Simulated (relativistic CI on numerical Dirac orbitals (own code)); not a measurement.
# Rn⁵⁸⁺: q coefficients and field-shift factors

Calculated at this level of theory: Dirac-Coulomb-Breit CI, separate exchange-only KLI orbitals for each configuration, derivatives by finite differences, unscaled Slater integrals, QED left out (own radial code, finite nucleus).

Configurations in the expansion (outside the closed core [Ne] 3s2): 3p6 3d10, 3p6 3d9 4s, 3p6 3d9 4p, 3p6 3d9 4d, 3p5 3d10 4s, 3p6 3d9 4f, 3p5 3d10 4p, 3p6 3d8 4s2. Levels of other configurations are missing.

With x = (α/α₀)² − 1 an excitation energy changes as ω = ω₀ + qx; K = 2q/ω₀ is the relative enhancement. Terms are leading LS components, so labels can repeat. The field-shift factor is F = δν/δ⟨r²⟩ for the transition from the lowest level.

Lowest level 3p6 3d10 1S_0.

```tsv
Level	ω₀ (cm⁻¹)	q (cm⁻¹)	K	F (GHz/fm²)
3p6 3d9 4s 3D_3	18510947	-3.545e+06	-0.383	8510
3p6 3d9 4s 1D_2	18530486	-3.54e+06	-0.382	8500
3p6 3d9 4p 3P°_2	19559293	-3.29e+06	-0.336	1160
3p6 3d9 4p 3F°_3	19570530	-3.292e+06	-0.336	1150
3p6 3d9 4s 3D_1	19615909	-2.416e+06	-0.246	8570
3p6 3d9 4s 3D_2	19627613	-2.416e+06	-0.246	8560
3p6 3d9 4p 3F°_2	20663261	-2.167e+06	-0.21	1210
3p6 3d9 4p 3D°_1	20698986	-2.156e+06	-0.208	1210
3p6 3d9 4p 3F°_4	21399046	-861500	-0.0805	403
3p6 3d9 4p 1D°_2	21415740	-864100	-0.0807	425
3p6 3d9 4p 1P°_1	21427467	-862400	-0.0805	432
3p6 3d9 4p 3D°_3	21449746	-857600	-0.08	403
3p6 3d9 4p 3P°_0	22471745	273800	0.0244	464
3p6 3d9 4p 3P°_1	22513405	264800	0.0235	476
3p6 3d9 4p 3F°_3	22517641	267300	0.0237	459
3p6 3d9 4p 3D°_2	22543106	264300	0.0235	477
3p6 3d9 4d 3P_1	22866660	-768300	-0.0672	434
3p6 3d9 4d 3G_4	22915280	-764500	-0.0667	426
3p6 3d9 4d 3D_2	22929615	-764400	-0.0667	430
3p6 3d9 4d 3F_3	22954323	-759300	-0.0662	426
3p6 3d9 4d 1P_1	23270332	-359300	-0.0309	445
3p6 3d9 4d 3G_5	23287746	-359900	-0.0309	445
3p6 3d9 4d 3D_3	23328539	-355300	-0.0305	445
```

At this charge energies of transitions that change n are usually good to better than 1 %, and those within a shell (Δn = 0) to a few per cent.
